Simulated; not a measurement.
Cost and result for the atomization energy of CH3B2FO (`BB1OC1F`) (8 atoms, 8 bonds).

Total charge 0; spin multiplicity 1. All single points use the PBE0-D4/def2-TZVP geometry. Program: an electronic-structure code. All runs use 2 threads of an Arm Neoverse V1 on a shared host. Times are those of one run each, without the atoms' runs, and a repeat can differ threefold. Electronic energies, without spin–orbit coupling; frozen cores. CCSD(T)/CBS adds CCSD(T) − MP2 in def2-TZVPP to the MP2 limit, and its time is that of the two runs behind it. T1 = 0.016. HSE06 is the plane-wave form, built on full-range PBE exchange.

CCSD(T)/CBS is a level of theory with its own doubt, some kJ/mol a heavy atom from the limit and from the frozen cores, so smaller differences don't rank the functionals.

```
                           level  functions  wall time
          LDA (SPW92)/def2-TZVPP        197      1.7 s
 PBE-D4/def2-TZVPP (with forces)        197      2.7 s
              PBE0-D4/def2-TZVPP        197      2.8 s
             HSE06-D4/def2-TZVPP        197      3.1 s
                CCSD(T)/def2-SVP         85      4.1 s
           r2SCANh-D4/def2-TZVPP        197      4.7 s
             PBE-QIDH/def2-TZVPP        197      5.5 s
              ωB97X-V/def2-TZVPP        197        8 s
               B97M-V/def2-TZVPP        197      9.5 s
ωB97M-V/def2-TZVPP (with forces)        197       11 s
                  MP2/def2-QZVPP        375       18 s
              CCSD(T)/def2-TZVPP        197       85 s
               CCSD(T)/CBS(def2)          –      100 s
```

Problem. What atomization energy does each give, and how far from CCSD(T)/CBS? (Best estimate.)

Solution. The calculation gave: 
```
                           level  atomization (kcal/mol)  difference from CCSD(T)/CBS  per bond
          LDA (SPW92)/def2-TZVPP                   881.7                        139.0      17.4
 PBE-D4/def2-TZVPP (with forces)                   779.6                         36.9       4.6
              PBE0-D4/def2-TZVPP                   756.8                         14.1       1.8
             HSE06-D4/def2-TZVPP                   757.7                         15.0       1.9
                CCSD(T)/def2-SVP                   711.1                        -31.6      -4.0
           r2SCANh-D4/def2-TZVPP                   751.5                          8.8       1.1
             PBE-QIDH/def2-TZVPP                   747.0                          4.3       0.5
              ωB97X-V/def2-TZVPP                   752.0                          9.3       1.2
               B97M-V/def2-TZVPP                   756.2                         13.5       1.7
ωB97M-V/def2-TZVPP (with forces)                   753.5                         10.8       1.3
                  MP2/def2-QZVPP                   761.7                         19.0       2.4
              CCSD(T)/def2-TZVPP                   723.9                        -18.8      -2.4
               CCSD(T)/CBS(def2)                   742.7                          0.0       0.0
```

The D4 term adds +4.3 kcal/mol with B3LYP and +2.3 kcal/mol with PBE0; it sums over pairs of atoms, weighted by their polarisabilities, and B3LYP, whose exchange is more repulsive, gets the larger term. From BLYP to BHLYP (50 % exact exchange), in def2-TZVPP and without D4, the atomization energy moves by −32.7 kcal/mol: exact exchange takes away binding that semilocal exchange gives to molecules. In def2-TZVPP, CCSD(T) changes the Hartree–Fock value by +182.9 kcal/mol (the triples alone add +13.8 kcal/mol) and MP2 changes it by +209.5 kcal/mol; breaking electron pairs costs correlation energy, which Hartree–Fock lacks.

B3LYP here is the variant with VWN-RPA as its local correlation; programs differ in this.
